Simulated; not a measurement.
Calculated with an electronic-structure code (gas phase, PBE0-D4/def2-TZVP geometries, no zero-point term in ΔE). CCSD(T)/CBS adds triple-zeta CCSD(T) − MP2 to the extrapolated MP2 energy (def2 sets, frozen cores). This one scheme is used for every species. Functionals use def2-TZVPP. Each species was taken in one conformer, which may not be the lowest.

Consider the formal exchange of groups at a B–C bond: `CB(C)C=S` + CH₃OH → `CB(C)CO` + `C=S`.

```tsv
level	ΔE (kJ/mol)
PBE0-D4	23.0
ωB97X-V	17.9
MP2/def2-QZVPP	24.3
MP2/CBS(def2)	24.7
```

Task: What does CCSD(T)/CBS give? (Estimate.)

Result: the program gave: +20.6 kJ/mol. The listed levels differ from it by 2.4, -2.7, 3.7, 4.1 kJ/mol.

Largest T1 diagnostic among the species: 0.016.

CCSD(T)/CBS has its own doubt, a few kJ/mol and more with outer-core shells, so smaller differences from it don't rank the levels.

Wall times of runs on species here: CCSD(T)/def2-TZVPP single point (4 runs), 1.8 s to 6.5 min each. They ran on 2 to 4 threads of Arm Neoverse N1 or Arm Neoverse V1 (where recorded). Some shared hosts; development build.
